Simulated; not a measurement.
One change: `B[SiH](C)CO` becomes `B[SiH](C)CF`.

PBE0-D4/def2-TZVP geometries, multiplicity 1. Each molecule was computed in one conformer, which needn't be the lowest.

```json
{"property": "HOMO–LUMO gap (B3LYP/def2-TZVPP) / eV", "`B[SiH](C)CO`": "4.42"}
{"property": "size of the dipole moment (B3LYP/def2-TZVPP) / D", "`B[SiH](C)CO`": "1.05"}
{"property": "ideal-gas entropy at 298 K and 1 bar (rigid rotor, harmonic PBE0-D4/def2-TZVP) / J/(mol·K)", "`B[SiH](C)CO`": "374"}
{"property": "HOMO energy (PBE/def2-TZVPP) / eV", "`B[SiH](C)CO`": "-5.81"}
{"property": "HOMO energy (ωB97M-V/def2-TZVPP) / eV", "`B[SiH](C)CO`": "-9.61"}
{"property": "LUMO energy (PBE0/def2-TZVPP) / eV", "`B[SiH](C)CO`": "-2.44"}
```

What does the change do to each property? (Best estimate.)

Computed: 
```csv
property,`B[SiH](C)CF`,shift
HOMO–LUMO gap (B3LYP/def2-TZVPP) / eV,5.29,0.87
size of the dipole moment (B3LYP/def2-TZVPP) / D,1.37,0.32
"ideal-gas entropy at 298 K and 1 bar (rigid rotor, harmonic PBE0-D4/def2-TZVP) / J/(mol·K)",371,-3
HOMO energy (PBE/def2-TZVPP) / eV,-6.73,-0.92
HOMO energy (ωB97M-V/def2-TZVPP) / eV,-10.24,-0.63
LUMO energy (PBE0/def2-TZVPP) / eV,-2.36,0.08
```

With PBE0 the HOMO falls by 0.76 eV and the LUMO rises by 0.08 eV, so the gap widens by about 0.84 eV. PBE moves the HOMO by -0.92 eV and ωB97M-V by -0.63 eV. The zero-point energy changes by -32.4 kJ/mol with -3 modes. Dipoles are sizes alone; their direction can turn.

B3LYP here is the variant with VWN-RPA as its local correlation; programs differ in this.

Wall-clock times of runs on species here (13 to 14 atoms): PBE0-D4/def2-TZVPP single point (2 runs), 2.5 to 3.6 s each; B97M-V/def2-TZVPP single point (2 runs), 6.5 to 11 s each; PBE0-D4/def2-TZVP relaxation (2 runs), 37 to 51 s each; PBE0-D4/def2-TZVP vibrational analysis (2 runs), 2.5 to 3.7 min each. They ran on 4 threads of AMD EPYC 9B14 or Arm Neoverse V1 (where recorded). Some hosts were shared, so the times are rough. The program was a development build.
